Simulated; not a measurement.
Md I, 101 electrons, occupied as [Rn] 5f13 7s2. All-electron calculation, scalar-relativistic Kohn-Sham, BLYP, spin-polarised, spherical densities, point nucleus; open shells are filled with parallel spins first (spin-orbit coupling, left out, can overturn this in heavy ions). Program: a radial shooting solver on a logarithmic mesh with Libxc functionals. Some entries of the table are withheld. Estimate them.

orbital,occ.,eigenvalue (eV),<r> (bohr)
1s down,1,-146704.1,0.01176
1s up,1,-146704.1,0.01176
2s up,1,-28462.69,0.04938
2s down,1,-28462.69,0.04938
2p up,3,-22696.86,0.04751
2p down,3,-22696.86,0.04751
3s up,1,-7390.319,0.1278
3s down,1,-7390.172,0.1278
3p up,3,-5825.700,0.1346
3p down,3,-5825.542,0.1346
3d up,5,-4675.872,0.1231
3d down,5,-4675.746,0.1231
4s up,1,-1978.745,0.2743
4s down,1,-1978.650,0.2743
4p up,3,-1470.684,0.3003
4p down,3,-1470.606,0.3003
4d up,5,-1032.582,0.3102
4d down,5,-1032.495,0.3102
4f up,7,-592.3342,0.2995
4f down,7,-592.1936,0.2995
5s up,1,-455.4305,0.5551
5s down,1,-454.9986,0.5549
5p up,3,-292.2088,0.6320
5p down,3,-291.6613,0.6318
5d up,5,-141.5339,0.7294
5d down,5,-140.9139,0.7292
6s up,1,-62.0556,1.226
6s down,1,-61.5502,1.227
6p up,3,-25.2190,1.588
6p down,3,-24.8845,1.593
5f up,7,-5.4130,1.089
5f down,6,-4.8460,1.097
7s up,1,-4.0365,(1)
7s down,1,-4.0017,(2)

Answer. 
(1) 7s up <r> (bohr): 3.786
(2) 7s down <r> (bohr): 3.801

Time and hardware: the run behind this took 0.43 s (wall time) on one thread of Arm Neoverse V2. The host was shared, so the time is rough.
